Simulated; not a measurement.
Reaction (alkene loss): `BN([SiH2]C)C(C)(C)C` → `BN[SiH2]C` + `C=C(C)C`

Calculated with an electronic-structure code (gas phase, PBE0-D4/def2-TZVP geometries, no zero-point term in ΔE). CCSD(T)/CBS adds triple-zeta CCSD(T) − MP2 to the extrapolated MP2 energy (def2 sets, frozen cores). This one scheme is used for every species. Functionals use def2-TZVPP. B3LYP here is the variant with VWN-RPA as its local correlation; programs differ in this. HSE06 is defined as in plane-wave codes. One conformer a species, not always the lowest.

```json
{"level": "B97M-V", "ΔE (kcal/mol)": "13.6", "difference from CCSD(T)/CBS": "-2.0"}
{"level": "r2SCANh-D4", "ΔE (kcal/mol)": "15.7", "difference from CCSD(T)/CBS": "0.1"}
{"level": "r2SCAN0-D4", "ΔE (kcal/mol)": "16.7", "difference from CCSD(T)/CBS": "1.1"}
{"level": "ωB97X-V", "ΔE (kcal/mol)": "17.1", "difference from CCSD(T)/CBS": "1.5"}
{"level": "ωB97M-V", "ΔE (kcal/mol)": "15.7", "difference from CCSD(T)/CBS": "0.1"}
{"level": "revPBE", "ΔE (kcal/mol)": "1.8", "difference from CCSD(T)/CBS": "-13.8"}
{"level": "B3LYP", "ΔE (kcal/mol)": "2.8", "difference from CCSD(T)/CBS": "-12.8"}
{"level": "HSE06", "ΔE (kcal/mol)": "12.0", "difference from CCSD(T)/CBS": "-3.6"}
{"level": "BHLYP", "ΔE (kcal/mol)": "6.6", "difference from CCSD(T)/CBS": "-9.0"}
{"level": "LC-ωPBE", "ΔE (kcal/mol)": "15.1", "difference from CCSD(T)/CBS": "-0.5"}
{"level": "HF/def2-SVP", "ΔE (kcal/mol)": "4.2", "difference from CCSD(T)/CBS": "-11.4"}
{"level": "CCSD/def2-SVP", "ΔE (kcal/mol)": "16.9", "difference from CCSD(T)/CBS": "1.3"}
{"level": "HF/def2-TZVPP", "ΔE (kcal/mol)": "-0.2", "difference from CCSD(T)/CBS": "-15.8"}
{"level": "MP2/def2-TZVPP", "ΔE (kcal/mol)": "18.3", "difference from CCSD(T)/CBS": "2.7"}
{"level": "CCSD(T)/def2-TZVPP", "ΔE (kcal/mol)": "15.7", "difference from CCSD(T)/CBS": "0.1"}
{"level": "HF/CBS(def2)", "ΔE (kcal/mol)": "-0.4", "difference from CCSD(T)/CBS": "-16.0"}
{"level": "CCSD(T)/CBS", "ΔE (kcal/mol)": "15.6", "difference from CCSD(T)/CBS": "0"}
```

Largest T1 diagnostic among the species: 0.012.

In def2-TZVPP, CCSD(T) changes the Hartree–Fock value by +15.9 kcal/mol (the triples alone add +1.8 kcal/mol) and MP2 changes it by +18.5 kcal/mol. Leaving LDA and LC-ωPBE aside and taking each functional with its dispersion term where it has one, the values, not all of them listed here, spread over 8.6 kcal/mol, from B2PLYP to PBE-QIDH. LDA lies +16.4 kcal/mol from PBE without D4. From BLYP to BHLYP (50 % exact exchange), in def2-TZVPP and without D4, ΔE moves by +8.4 kcal/mol.

CCSD(T)/CBS has its own doubt, a few kJ/mol and more with outer-core shells, so smaller differences from it don't rank the levels.

Wall times of runs on species here (12 to 24 atoms): PBE0-D4/def2-TZVPP single point (3 runs), 1.8 to 5 s each on 2 to 4 threads, plus one NVIDIA H100 GPU for one of the runs; CCSD(T)/def2-SVP single point (3 runs), 2.5 to 7.5 s each on 2 to 4 threads, plus one NVIDIA H100 GPU for one of the runs; wB97M-V/def2-TZVPP single point (3 runs), 7 to 15 s each on 2 to 4 threads, plus one NVIDIA H100 GPU for one of the runs; PBE0-D4/def2-TZVP vibrational analysis (2 runs), 95 s to 3.8 min each on 2 to 4 threads. They ran on AMD EPYC 7R13 or Arm Neoverse V1 (where recorded). Some hosts and some GPUs were shared, and the program was a development build.
